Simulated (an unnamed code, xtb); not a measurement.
One start relaxed at several levels (xtb for GFN2-xTB, else the unnamed code in def2-TZVP; the unnamed code runs unrestricted): Ga(Me)Cl, ligands placed rigidly round Ga1: bent 150, second arrangement.

```xyz
6

Ga    -0.2368     0.5662    -1.1833
C      0.0506    -0.6215     0.6402
H      0.5361     0.0254     1.3691
H      0.7156    -1.4353     0.3576
H     -0.8912    -1.0036     1.0240
Cl    -0.1741     2.4689    -2.2077
```
Charge 0, spin multiplicity 2.

Saddle points are followed down their imaginary modes. Bonds are judged by distance (1.2 times the sum of covalent radii, 1.32 for bridging hydrogen, 1.5 where pieces are held stiffly; atoms across a flat four-ring of two O, N, S or halogen bridges, and doubly bridged s-block atoms, are not joined).

The multiplicity alone is fixed; the levels may sit in different spatial states.

| level | first stationary point | lowering from it (kcal/mol) | final structure | point group | Cl–Ga bonds (Å) | C–Ga bonds (Å) | C–H bonds (Å) | lowest mode (cm⁻¹) | rough cost (core-s, shared machine) |
|---|---|---|---|---|---|---|---|---|---|
| GFN2-xTB | probably a shallow saddle point (41i cm⁻¹; another run reaches a lower structure with the same bonds) | 0.1 | same bonds, bent, 114° | C1 | 2.163 | 2.193 | 1.086 to 1.089 | 42 | - |
| PBE | minimum | 0.0 | same bonds, bent, 115° | Cs | 2.207 | 2.027 | 1.095 to 1.099 | 57 | 300 |
| PBE0 | minimum | 0.0 | same bonds, bent, 115° | Cs | (withheld) | (withheld) | (withheld) | 53 | 400 |

Question: Estimate the withheld PBE0 entries.

Answer: 
- PBE0, Cl–Ga bonds (Å): 2.184
- PBE0, C–Ga bonds (Å): 2.002
- PBE0, C–H bonds (Å): 1.088 to 1.092

GFN2-xTB: This xTB method has no spin polarisation; the multiplicity only sets the occupations.
PBE, PBE0: At the end point <S²> = 0.75.
